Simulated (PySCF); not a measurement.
Ionisation energy of Pu⁶⁶⁺ by level of theory

Pu⁶⁶⁺ [Ar] 3d10 (1S) → Pu⁶⁷⁺ [Ar] 3d9 (2D), as a difference of total energies. Calculation: PySCF 2.14, in an even-tempered Gaussian basis (16 s from 20 bohr⁻², ratio 2.5; 10 p from 26 bohr⁻², ratio 2.5; 7 d from 26 bohr⁻², ratio 2.5; 4 f from 110 bohr⁻², ratio 2.7; 3 g from 160 bohr⁻², ratio 2.7); the non-relativistic Hamiltonian (point nucleus). Correlated levels: outer shells: [Ne] frozen; virtual orbitals above 40 to 60 times the deepest correlated orbital energy dropped. The calculations carry no spin-orbit coupling.

| method | ionisation energy (eV) |
| --- | --- |
| UHF | 7857.2 |
| LDA | 7852.1 |
| PBE | 7851.5 |
| PBE0 | 7853.6 |
| r2SCAN | 7854.3 |
| r2SCANh | 7854.8 |
| PW91 | 7852.1 |
| MP2 (outer shells) | 7858.8 |
| SCS-MP2 (outer shells) | 7858.5 |

A first-order spin-orbit estimate (lowest level to lowest level, LS coupling) adds -74.614 eV.

All relativistic terms are absent from these numbers, so their closeness to the reference says little about the methods.

For comparison: 7830 ± 40 eV (theoretical estimate listed by NIST; NIST Atomic Spectra Database, ionization energies).
